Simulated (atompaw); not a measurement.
**neptunium (Np): PAW (atompaw) pseudisation with LDA (PW92), scalar-relativistic reference atom.**

* Element: Np
* Generator: atompaw 4.2.0.5
* Type: PAW
* Functional: LDA (PW92)
* Relativity: scalar-relativistic
* Frozen core: [Xe] 4f14 5d10
* Valence charge: 15
* Reference configuration: 5f4 6s2 6p6 6d1 7s0 7p0 (charge +2)
* Partial waves: 6s (bound): rc 2.40 bohr; 7s (bound, empty): rc 3.00 bohr; 6p (bound): rc 2.05 bohr; 7p (bound, empty): rc 3.00 bohr; 6d (bound): rc 3.00 bohr; 6d channel at 0.55 Ry: rc 3.00 bohr; 5f (bound): rc 1.65 bohr; 5f channel at 0.35 Ry: rc 3.00 bohr
* Local potential: vpsmatchnc scheme with l = 4 at -0.5 Ry, radius 2.70 bohr
* Core correction: smooth core density matched at 1.75 bohr
* Augmentation charge: besselshape compensation charge, radius 2.50 bohr; PAW radius 3.00 bohr; waves and projectors: custom rrkj vanderbiltortho

All-electron outer shells of the reference configuration (LDA (PW92), scalar-relativistic, ld1.x):

```csv
shell,level (eV),outermost node (bohr),outermost maximum (bohr)
5p,-230.70,0.40,0.69
5d,-118.07,0.42,0.78
6s,-63.61,0.76,1.31
6p,-37.47,0.87,1.58
5f,-17.75,0.43,1.02
7s,-15.42,1.69,3.13
6d,-14.55,1.04,2.24
7p,-10.27,2.10,3.97
```

Problem. Does the generator finish with these settings?

Solution. No. atompaw 4.2.0.5 stopped with "atompaw: The overlap operator has at least one negative eigenvalue!": the overlap operator built from these waves and projectors is not positive definite.

Time and hardware: the atompaw run behind this lasted 7.9 s of wall time on one thread (processor not recorded).
